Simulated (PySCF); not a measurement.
Isomers of C5H7FN2, one GFN2-xTB conformer each. Single-point energies are computed at CAM-B3LYP/def2-SVPD (PySCF, gas phase, no added dispersion term), electronic only.

```tsv
SMILES	GFN2-xTB relative energy (kJ/mol)
FCCn1ccnc1	0.0
CCn1nccc1F	24.7
```

Conformers: `[F:1][CH2:2][CH2:3][n:4]1[cH:5][cH:6][n:7][cH:8]1` with F1–C2–C3–N4 -74°, C2–C3–N4–C5 76°; `[CH3:1][CH2:2][n:3]1[n:4][cH:5][cH:6][c:7]1[F:8]` with C1–C2–N3–N4 95°.

Question: What does CAM-B3LYP/def2-SVPD give for the same structures?

Answer: 
```tsv
SMILES	CAM-B3LYP/def2-SVPD E (Eh)	CAM-B3LYP/def2-SVPD (kJ/mol)	GFN2-xTB (kJ/mol)	point group
FCCn1ccnc1	-403.62380	0.0	0.0	C1
CCn1nccc1F	-403.60690	44.4	24.7	C1
```

Both levels put the same isomer lowest. As drawn, the higher has an N–N linkage, which the lower lacks.

Question: Which frontier levels, dipoles and rotational constants go with these structures?

Answer: 
```json
{"SMILES": "FCCn1ccnc1", "HOMO (eV, CAM-B3LYP/def2-SVPD)": "-7.99", "LUMO (eV)": "1.00", "dipole (D)": "4.08", "A, B, C (MHz)": "4989, 1368, 1187"}
{"SMILES": "CCn1nccc1F", "HOMO (eV, CAM-B3LYP/def2-SVPD)": "-8.47", "LUMO (eV)": "1.22", "dipole (D)": "1.11", "A, B, C (MHz)": "3235, 2024, 1376"}
```

Of two timed runs behind this (TDDFT CAM-B3LYP/def2-SVPD; inputs of 15 atoms), the shorter took 54 s of wall time and the longer 2.2 min, on one thread of Arm Neoverse V1 (where recorded). Some hosts were shared with other jobs.
